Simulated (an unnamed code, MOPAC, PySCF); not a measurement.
Species: C$_{2}$H$_{2}$Cl$_{2}$ (charge 0, singlet). SMILES: Cl/C=C\Cl
Coordinates optimised at B3LYP-D3(BJ)/def2-TZVP (unnamed code):
```xyz
6

Cl     1.6740     0.3460    -0.0608
C      0.6009    -0.9985    -0.0230
C     -0.7203    -0.9160     0.0254
Cl    -1.6180     0.5515     0.0597
H      1.0911    -1.9607    -0.0419
H     -1.3262    -1.8099     0.0466
```
Charge 0, spin multiplicity 1.

Wanted: vertical ionisation energy to the doublet, in eV. Conventions: non-relativistic; open shells spin-unrestricted; dispersion terms only where a functional's name holds one; valence correlation only; six Cartesian d functions in 6-31G* and its kin unless marked 5d; each state is the SCF solution reached for its charge and spin; no spin-orbit coupling. Basis-set limits of correlation are two-point, X^-3; Hartree-Fock from the larger set. [CCSD(T)-MP2]/basis is that difference in the basis named. First-principles rows: single points at B3LYP-D3(BJ) geometries (unnamed code). Semi-empirical rows: differences of heats of formation at the shared geometry for vertical values.

| species | coefficient | E at M06-2X/6-31G* (5d) (PySCF), Eh | E at PBE0/def2-TZVPD (unnamed code), Eh | heat of formation at PM3 (MOPAC), kcal/mol |
|---|---|---|---|---|
| charge 1, doublet | +1 | -997.30747 | -997.09540 | 222.39 |
| charge 0, singlet | -1 | -997.66869 | -997.44900 | 5.68 |

Coupled cluster (unnamed code) is a level with limits of its own, used here on species with T1 under 0.025 (0.045 for open shells) and stable references: RI-MP2/CBS(aug-cc-pV(T+d)Z,aug-cc-pV(Q+d)Z)+[CCSD(T)-MP2]/aug-cc-pV(T+d)Z. Value to compare with, RI-MP2/CBS(aug-cc-pV(T+d)Z,aug-cc-pV(Q+d)Z)+[CCSD(T)-MP2]/aug-cc-pV(T+d)Z (unnamed code): 9.98 eV. 1 Eh = 27.2114 eV and 1 eV = 23.0605 kcal/mol.

Problem. Work the quantity out at each level, and compare with RI-MP2/CBS(aug-cc-pV(T+d)Z,aug-cc-pV(Q+d)Z)+[CCSD(T)-MP2]/aug-cc-pV(T+d)Z (unnamed code).

Solution. 
- M06-2X/6-31G* (5d): the sum of coefficient times E is 0.36122 Eh, or 9.829 eV. Result: 9.83 eV. Its difference against RI-MP2/CBS(aug-cc-pV(T+d)Z,aug-cc-pV(Q+d)Z)+[CCSD(T)-MP2]/aug-cc-pV(T+d)Z (unnamed code) is -0.15 eV.
- PBE0/def2-TZVPD: the sum of coefficient times E is 0.35360 Eh, or 9.622 eV. Result: 9.62 eV. Its difference against RI-MP2/CBS(aug-cc-pV(T+d)Z,aug-cc-pV(Q+d)Z)+[CCSD(T)-MP2]/aug-cc-pV(T+d)Z (unnamed code) is -0.36 eV.
- PM3: the sum of coefficient times heat of formation is 216.71 kcal/mol, or 9.40 eV. Its difference against RI-MP2/CBS(aug-cc-pV(T+d)Z,aug-cc-pV(Q+d)Z)+[CCSD(T)-MP2]/aug-cc-pV(T+d)Z (unnamed code) is -0.58 eV.
